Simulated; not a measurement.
Es3+, 96 electrons, occupied as [Rn] 5f9 7p1 (not the ground configuration). Calculated with a radial shooting solver on a logarithmic mesh with Libxc functionals: Dirac Kohn-Sham, PBE, spin-unpolarised, spherical densities, finite nucleus; open shells fill j = l - 1/2 first; Fermi nuclear charge, rms radius 5.85 fm (estimated from 0.836 A^(1/3) + 0.57 fm).

Normalised radial functions P(r) = r R(r) (large component), r in bohr:

| r | 6p1/2 |
|---|---|
| 0.001128 | 0.0195 |
| 0.001541 | 0.0257 |
| 0.002122 | 0.0343 |
| 0.002923 | 0.0462 |
| 0.004025 | 0.0625 |
| 0.005543 | 0.0846 |
| 0.007573 | 0.1126 |
| 0.01043 | 0.1466 |
| 0.01436 | 0.1805 |
| 0.01978 | 0.2003 |
| 0.02724 | 0.1814 |
| 0.03721 | 0.0980 |
| 0.05124 | -0.0603 |
| 0.07057 | -0.2294 |
| 0.09718 | -0.2587 |
| 0.1338 | -0.0256 |
| 0.1828 | 0.3078 |
| 0.2518 | 0.3198 |
| 0.3467 | -0.1703 |
| 0.4775 | -0.5557 |
| 0.6576 | -0.1613 |
| 0.9056 | 0.6599 |
| 1.237 | 1.0233 |
| 1.704 | 0.7573 |
| 2.346 | 0.3152 |
| 3.231 | 0.0707 |
| 4.45 | 0.0072 |
| 6.079 | 0.0003 |
| 8.371 | 0.0000 |
| 11.53 | 0.0000 |

6p1/2: eigenvalue -69.757 eV, 4 radial nodes at r = 0.0460, 0.137, 0.316, 0.701 bohr, <r> = 1.37 bohr, 90 % of the charge inside 1.97 bohr.

The run behind this took 0.21 s of wall time on one thread (processor not recorded).
